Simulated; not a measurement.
C2H7GeNO can be A, `C[N]1[CH2][GeH]1[OH]`, or B, `[CH3][GeH2]/[N]=C\O`.

Gas-phase electronic energies from the program, PBE0-D4/def2-TZVP geometries. CCSD(T)/CBS is the MP2 limit (def2-TZVPP, def2-QZVPP) plus CCSD(T) − MP2 in def2-TZVPP, frozen cores. DFT in def2-TZVPP. B3LYP here is the variant with VWN-RPA as its local correlation; programs differ in this. For Ge outer-core shells are correlated without core-valence functions, which leaves a few kJ/mol of doubt a bond. Scalar relativity is left out up to krypton. One conformer a species, not always the lowest.

Q: Which is lower in electronic energy at CCSD(T)/CBS, and by how much? (Best estimate.)

A: the program gave: B, by 89.9 kJ/mol.

Q: Give E(B) − E(A) in kJ/mol with B3LYP, ωB97M-V, PBE0-D4, B2PLYP, MP2/def2-TZVPP, CCSD/def2-TZVPP, B3LYP-D4. (Estimate.)

A: the program gave: B3LYP -108.3, ωB97M-V -99.7, PBE0-D4 -96.0, B2PLYP -102.4, MP2/def2-TZVPP -88.6, CCSD/def2-TZVPP -99.1, B3LYP-D4 -107.2. None reverses the order clearly.

Largest T1 diagnostic: 0.013.

In def2-TZVPP, CCSD(T) changes the Hartree–Fock value by +28.0 kJ/mol (the triples alone add +1.1 kJ/mol) and MP2 changes it by +37.5 kJ/mol.

Wall-clock times of runs on species here (12 atoms): PBE0-D4/def2-TZVPP single point (2 runs), 3.9 to 6.5 s each; CCSD(T)/def2-TZVPP single point (2 runs), 4.6 to 6.6 min each. They ran on 4 threads of Arm Neoverse V1 or Intel Xeon Platinum 8175M. The hosts were shared, and the program was a development build.
